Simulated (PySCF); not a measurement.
Calculation: ωB97X-D3(BJ)/def2-TZVP // PBE0-D3(BJ)/def2-SVP run with PySCF. All species are isolated molecules in the gas phase. One relaxed conformer stands for a flexible species; it need not be the lowest. Excitations are Tamm–Dancoff values on a coarser integration grid. The basis has no diffuse functions, so Rydberg states are missing or too high.

Reference species (SMILES): `s1c(-c2cccs2)ccc1` (S–C–C–S torsion 180°) (neutral, multiplicity 1).

```yaml
brightest of the four lowest singlets (TDA): 4.44 eV
S1–T1 gap (TDA): 1.65 eV
S1 oscillator strength: 0.522
```

Changed species: `c1c[nH]c(-c2cccs2)c1` (N–C–C–S torsion 0°) (E = [NH]; the reference has E = S).

### Question
Predict the effect on the brightest of the four lowest singlets (TDA), S1–T1 gap (TDA) and S1 oscillator strength.

### Answer
the brightest of the four lowest singlets (TDA) rises by 0.16 eV, to 4.60 eV; the S1–T1 gap (TDA) goes up by 0.02 eV, to 1.67 eV; the S1 oscillator strength rises by 0.091, to 0.613.
